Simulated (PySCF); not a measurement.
Mg(Me)(SMe) (C₂H₆MgS), SMILES [CH3][Mg][S]C.

The structure is a stationary point at B3LYP-D3(BJ)/def2-SVP. The structure was generated by enumeration; whether it is a known compound was not checked. Other conformers were not sampled.

Level of theory: B3LYP-D3(BJ)/def2-SVP (PySCF 2.14.0).

Frequencies are harmonic and unscaled.

A small imaginary wavenumber (i) marks a very flat motion, where grid noise or a shallow saddle decides the sign.

```tsv
mode	ν (cm⁻¹)	IR (km/mol)	moving atoms (share of kinetic energy)
1	17i	0.2	H 94 %
2	51	0.2	H 96 %
3	76	6.3	C 51 %, H 26 %, Mg 19 %
4	123	22.3	Mg 59 %, H 17 %, C 14 %, S 11 %
5	166	15.0	Mg 47 %, C 22 %, H 15 %, S 15 %
6	347	7.9	S 48 %, C 34 %, H 9 %, Mg 9 %
7	579	78.7	H 80 %, C 16 %
8	584	70.6	H 81 %, C 16 %
9	599	66.4	Mg 57 %, C 29 %, H 9 %
10	692	9.3	C 59 %, S 32 %, H 9 %
11	948	7.5	H 85 %, C 14 %
12	961	6.5	H 84 %, C 14 %
13	1149	1.2	H 82 %, C 18 %
14	1333	26.8	H 87 %, C 13 %
15	1428	0.0	H 95 %
16	1428	0.2	H 95 %
17	1457	4.9	H 95 %
18	1462	4.6	H 95 %
19	3009	20.5	H 97 %
20	3036	38.0	H 98 %
21	3097	11.1	H 91 %, C 9 %
22	3099	11.2	H 91 %, C 9 %
23	3130	7.8	H 90 %, C 10 %
24	3136	3.9	H 90 %, C 10 %
```
